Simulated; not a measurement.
Basis sets compared for Au(CO)Br (AuCBrO). Charge 0, multiplicity 1. Geometry r2SCAN-D4/def2-SVP. The program on 4 threads of Arm Neoverse N1 on a shared host; times are rough, and most runs start from earlier orbitals.

| atom | x (Å) | y (Å) | z (Å) |
| --- | --- | --- | --- |
| Au1 | -0.445 | 0.455 | -0.071 |
| C2 | 0.873 | -0.893 | 0.139 |
| O3 | 1.665 | -1.703 | 0.266 |
| Br4 | -2.094 | 2.142 | -0.334 |

In the def2 sets Au takes a core potential; there is no spin–orbit coupling.

Binding counts from free atoms (Au doublet, C triplet, O triplet, Br doublet) in the same basis, without a counterpoise term.

```
                            level  functions  energy (Eh)  HOMO (eV)  LUMO (eV)  binding per atom (eV)  wall time
                  PBE-D4/def2-SVP         92   -2822.4344      -6.57      -3.23                   4.23      1.1 s
                 PBE-D4/def2-TZVP        150   -2822.8918      -6.74      -3.31                   4.21      1.8 s
r2SCAN-D4/def2-TZVP (with forces)        150   -2823.3415      -6.99      -3.17                   4.07      4.9 s
                 PBE0-D4/def2-SVP         92   -2822.4646      -7.65      -2.42                   3.97      1.8 s
                PBE0-D4/def2-TZVP        150   -2822.9227      -7.80      -2.45                   3.98      2.8 s
```

(1) Estimate the rows for PBE-D4/def2-TZVPD, r2SCAN-D4/def2-TZVPD, PBE0-D4/def2-TZVPD.

Answers

(1) 
```json
{"level": "PBE-D4/def2-TZVPD", "functions": "177", "energy (Eh)": "-2822.8939", "HOMO (eV)": "-6.79", "LUMO (eV)": "-3.35", "binding per atom (eV)": "4.22", "wall time": "3 s"}
{"level": "r2SCAN-D4/def2-TZVPD", "functions": "177", "energy (Eh)": "-2823.3436", "HOMO (eV)": "-7.03", "LUMO (eV)": "-3.21", "binding per atom (eV)": "4.08", "wall time": "6 s"}
{"level": "PBE0-D4/def2-TZVPD", "functions": "177", "energy (Eh)": "-2822.9247", "HOMO (eV)": "-7.84", "LUMO (eV)": "-2.49", "binding per atom (eV)": "3.98", "wall time": "4 s"}
```
